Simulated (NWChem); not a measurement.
System meant: C$_{4}$H$_{10}$As, doublet; SMILES [AsH]C(C)(C)C

The following NWChem deck was run.

```
start job
memory heap 200 mb stack 900 mb global 1100 mb
geometry units angstroms noautoz
  C      0.716614    -1.307599     1.261232
  C     -0.009516    -0.817953     0.000106
  C      0.712945    -1.307352    -1.263229
  C     -1.469724    -1.295782     0.002174
  As    -0.046173     1.211210     0.000246
  H      0.720678    -2.421112     1.288671
  H      0.220332    -0.954400     2.188346
  H      1.771944    -0.968253     1.286986
  H      0.213929    -0.954025    -2.188825
  H      0.716986    -2.420861    -1.290862
  H      1.768182    -0.967956    -1.292017
  H     -2.020181    -0.942028    -0.893882
  H     -2.017531    -0.942345     0.899977
  H     -1.509553    -2.407311     0.002037
  H      1.497969     1.327919    -0.001261
end
basis spherical
  * library def2-svp
end
dft
  odft
  mult 2
  xc pbe0
  iterations 4
  mulliken
end
task dft energy
```

End of the output:

```
     --------------------------
     Expectation value of S2:
     --------------------------
      <S2> =      0.7542 (Exact =     0.7500)

 center of mass
 --------------
 x =  -0.02269184 y =   0.31794944 z =   0.00000000

 moments of inertia (a.u.)
 ------------------
         916.207045011053          -0.000005685266           0.000000000000
          -0.000005685266         409.690113330298          -0.000000000000
           0.000000000000          -0.000000000000         924.377152131682

     Multipole analysis of the density
     ---------------------------------

     L   x y z        total         alpha         beta         nuclear
     -   - - -        -----         -----         ----         -------
     0   0 0 0     -0.000000    -34.000000    -33.000000     67.000000

     1   1 0 0      0.087993      0.050417      0.037576     -0.000000
     1   0 1 0     -0.456563     -1.340992      0.884430     -0.000000
     1   0 0 1      0.000000      0.000000      0.000000      0.000000

     2   2 0 0    -34.201755    -87.773741    -86.555348    140.127334
     2   1 1 0      0.637116     -1.454626     -1.659653      3.751394
     2   1 0 1     -0.000000     -0.000000     -0.000000      0.000000
     2   0 2 0    -35.079824   -213.415166   -206.461258    384.796600
     2   0 1 1     -0.000000     -0.000000     -0.000000      0.000000
     2   0 0 2    -34.134096    -85.313590    -80.807687    131.987180

 ------------------------------------------------------------------------
 dft energy failed                                                                                  0
 ------------------------------------------------------------------------
 ------------------------------------------------------------------------
  current input line :
    30: task dft energy
 ------------------------------------------------------------------------
 ------------------------------------------------------------------------
 This type of error is most commonly associated with calculations not reaching convergence criteria
 ------------------------------------------------------------------------
 For more information see the NWChem manual at https://nwchemgit.github.io

0:dft energy failed:Received an Error in Communication
```

Problem. Find the fault in this run and fix the input.

Solution. The run did not converge; its last values are not results. Cause: the SCF was allowed too few iterations. This input runs:
```
start job
memory heap 200 mb stack 900 mb global 1100 mb
geometry units angstroms noautoz
  C      0.716614    -1.307599     1.261232
  C     -0.009516    -0.817953     0.000106
  C      0.712945    -1.307352    -1.263229
  C     -1.469724    -1.295782     0.002174
  As    -0.046173     1.211210     0.000246
  H      0.720678    -2.421112     1.288671
  H      0.220332    -0.954400     2.188346
  H      1.771944    -0.968253     1.286986
  H      0.213929    -0.954025    -2.188825
  H      0.716986    -2.420861    -1.290862
  H      1.768182    -0.967956    -1.292017
  H     -2.020181    -0.942028    -0.893882
  H     -2.017531    -0.942345     0.899977
  H     -1.509553    -2.407311     0.002037
  H      1.497969     1.327919    -0.001261
end
basis spherical
  C library def2-svp
  As library def2-svp
  H library def2-svp
end
dft
  odft
  mult 2
  xc pbe0
  iterations 150
  mulliken
end
task dft energy
```
It converges to -2393.43508 Ha (PBE0/def2-SVP, spin-unrestricted).
